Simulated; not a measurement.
Isolated molecules relaxed with PBE0-D4/def2-TZVP; ΔE leaves out vibrations. CCSD(T)/CBS adds triple-zeta CCSD(T) − MP2 to the extrapolated MP2 energy (def2 sets, frozen cores). This one scheme is used for every species. DFT in def2-TZVPP. Each species was taken in one conformer, which may not be the lowest.

Reaction (hydrogenolysis of a C–C bond): `CCCCCCC=O` + H₂ → `CCCCCC=O` + CH₄

`CCCCCCC=O`:

Z-matrix (Å, degrees):
```
C
C 1 1.519
H 1 1.094 2 111.1
H 1 1.092 2 111.6 3 120.2
H 1 1.093 2 111.0 3 -119.6
C 2 1.520 1 113.0 3 59.8
H 2 1.096 1 109.6 3 -178.4
H 2 1.096 1 109.7 3 -62.3
C 6 1.520 2 112.9 1 179.5
H 6 1.096 2 108.8 1 57.2
H 6 1.098 2 109.3 1 -58.5
C 9 1.524 6 114.5 2 175.5
H 9 1.097 6 109.0 2 -61.3
H 9 1.096 6 109.1 2 53.8
C 12 1.529 9 114.0 6 60.9
H 12 1.095 9 109.7 6 -61.0
H 12 1.096 9 109.3 6 -176.9
C 15 1.497 12 111.3 9 61.1
H 15 1.097 12 108.9 9 179.1
H 15 1.091 12 112.3 9 -61.3
O 18 1.201 15 125.3 12 -123.1
H 18 1.115 15 114.6 12 56.2
```

H₂:

Cartesian coordinates in Å:
```
H -0.150 0.070 -0.334
H 0.150 -0.070 0.334
```

`CCCCCC=O`:

Cartesian coordinates in Å:
```
C 1.005 -2.658 0.003
C 1.058 -1.246 -0.552
C -0.084 -0.372 -0.061
C -0.038 1.041 -0.617
C -1.191 1.913 -0.129
C -1.104 2.178 1.344
O -1.996 2.028 2.132
H 1.055 -2.654 1.095
H 0.076 -3.158 -0.282
H 1.835 -3.265 -0.364
H 2.012 -0.778 -0.281
H 1.040 -1.279 -1.648
H -0.069 -0.340 1.036
H -1.041 -0.836 -0.330
H 0.914 1.512 -0.345
H -0.055 1.007 -1.711
H -2.163 1.468 -0.351
H -1.145 2.891 -0.626
H -0.108 2.546 1.686
```

CH₄:

Cartesian coordinates in Å:
```
C 0.000 0.000 0.000
H -0.326 -1.036 0.082
H 0.705 0.095 -0.825
H 0.484 0.302 0.928
H -0.863 0.639 -0.185
```

```
             level  ΔE (kJ/mol)  difference from CCSD(T)/CBS
         r2SCAN-D4        -71.3                         -3.2
        r2SCANh-D4        -71.8                         -3.7
           ωB97X-V        -69.6                         -1.5
           ωB97M-V        -69.9                         -1.8
               PBE        -75.7                         -7.6
RPA@PBE/def2-TZVPP        -65.8                          2.3
       HF/def2-SVP        -91.0                        -22.9
      MP2/def2-SVP        -66.0                          2.1
  CCSD(T)/def2-SVP        -68.8                         -0.7
      HF/CBS(def2)        -90.4                        -22.3
       CCSD(T)/CBS        -68.1                            0
```

Largest T1 diagnostic among the species: 0.012.

Leaving LDA and LC-ωPBE aside and taking each functional with its dispersion term where it has one, the values, not all of them listed here, spread over 14.2 kJ/mol, from B2PLYP to revPBE-D4. LDA lies +11.3 kJ/mol from PBE without D4. The D4 term adds +10.7 kJ/mol with B3LYP and +6.2 kJ/mol with PBE0; it sums over pairs of atoms, weighted by their polarisabilities, and B3LYP, whose exchange is more repulsive, gets the larger term.

CCSD(T)/CBS has its own doubt, a few kJ/mol and more with outer-core shells, so smaller differences from it don't rank the levels.

B3LYP here is the variant with VWN-RPA as its local correlation; programs differ in this.

Wall times of runs on species here (2 to 22 atoms): PBE0-D4/def2-TZVP vibrational analysis (2 runs), 0.15 to 1.7 s each on 2 threads; revPBE-D4/def2-TZVPP single point (4 runs), 0.1 to 3.2 s each on 2 threads, plus one NVIDIA H100 GPU for 2 of the runs; wB97X-V/def2-TZVPP single point (4 runs), 0.15 to 4.4 s each on 2 threads, plus one NVIDIA H100 GPU for 2 of the runs; r2SCAN-D4/def2-TZVPP single point (4 runs), 0.2 to 4.2 s each on 2 threads, plus one NVIDIA H100 GPU for 2 of the runs; LC-wPBE/def2-TZVPP single point (2 runs), 3.1 to 3.2 s each on one NVIDIA H100 GPU, with 2 threads; PBE0-D4/def2-TZVP relaxation (4 runs), 0.15 to 34 s each on 2 threads, plus one NVIDIA H100 GPU for 2 of the runs. The processor was AMD EPYC 7R13 (where recorded). Some hosts and some GPUs were shared, and the program was a development build.
